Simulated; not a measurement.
Species: the meitnerium anion Mt-. Configuration: [Rn] 5f14 6d8 7s2.

Method: scalar-relativistic Kohn-Sham, PBE, spin-polarised, spherical densities, finite nucleus; open shells are filled with parallel spins first (spin-orbit coupling, left out, can overturn this in heavy ions); Fermi nuclear charge, rms radius 6.02 fm (estimated from 0.836 A^(1/3) + 0.57 fm); hard spherical wall at 20 bohr; computed with a radial shooting solver on a logarithmic mesh with Libxc functionals.

Energy parts (hartree):
part                        energy
total                  -43589.4171
kinetic                 56377.7940
electron-nucleus      -115025.9001
Hartree                 15706.6160
exchange-correlation     -647.9270

Orbitals (lengths in bohr, moments of r in powers of bohr):
| orbital | occ. | eigenvalue (hartree) | <r^4> |
|---|---|---|---|
| 1s down | 1 | -6558.366 | 7.405e-08 |
| 1s up | 1 | -6558.366 | 7.405e-08 |
| 2s up | 1 | -1316.916 | 9.188e-06 |
| 2s down | 1 | -1316.914 | 9.188e-06 |
| 2p up | 3 | -1008.635 | 0.00001057 |
| 2p down | 3 | -1008.633 | 0.00001057 |
| 3s up | 1 | -349.8300 | 0.0003257 |
| 3s down | 1 | -349.8293 | 0.0003257 |
| 3p up | 3 | -267.2217 | 0.0004640 |
| 3p down | 3 | -267.2210 | 0.0004640 |
| 3d up | 5 | -214.0344 | 0.0003716 |
| 3d down | 5 | -214.0330 | 0.0003716 |
| 4s up | 1 | -97.94101 | 0.006118 |
| 4s down | 1 | -97.93938 | 0.006118 |
| 4p up | 3 | -71.17588 | 0.009642 |
| 4p down | 3 | -71.17444 | 0.009641 |
| 4d up | 5 | -50.91963 | 0.01174 |
| 4d down | 5 | -50.91790 | 0.01174 |
| 4f up | 7 | -31.67946 | 0.01092 |
| 4f down | 7 | -31.67780 | 0.01092 |
| 5s up | 1 | -24.29200 | 0.09096 |
| 5s down | 1 | -24.28803 | 0.09097 |
| 5p up | 3 | -15.46908 | 0.1633 |
| 5p down | 3 | -15.46567 | 0.1633 |
| 5d up | 5 | -8.20487 | 0.2885 |
| 5d down | 5 | -8.20160 | 0.2881 |
| 6s up | 1 | -3.82845 | 1.759 |
| 6s down | 1 | -3.81253 | 1.742 |
| 6p up | 3 | -1.58238 | 4.752 |
| 6p down | 3 | -1.55156 | 4.698 |
| 5f up | 7 | -1.54631 | 0.8757 |
| 5f down | 7 | -1.53895 | 0.8623 |
| 7s up | 1 | -0.06227 | 162.4 |
| 7s down | 1 | -0.03553 | 206.9 |
| 6d up | 5 | 0.03791 | 84.93 |
| 6d down | 3 | 0.07422 | 402.5 |
| 7p down | 0 | 0.08360 | 35130 |
| 7p up | 0 | 0.09142 | 32710 |
| 7d down | 0 | 0.09798 | 42170 |
| 7d up | 0 | 0.10645 | 41680 |
| 6f down | 0 | 0.11503 | 47270 |
| 6f up | 0 | 0.12397 | 46960 |

The highest occupied level is 6d down at 2.020 eV. Spin moment in Bohr magnetons: 2. The spin density at the nucleus is 22.95 e/bohr^3 (1s -0.06, 2s -4.11, 3s 1.54, 4s 2.62, 5s 0.30, 6s -62.09, 7s 84.75).

Cost: the calculation behind this needed 0.43 s of wall time on one thread (processor not recorded).
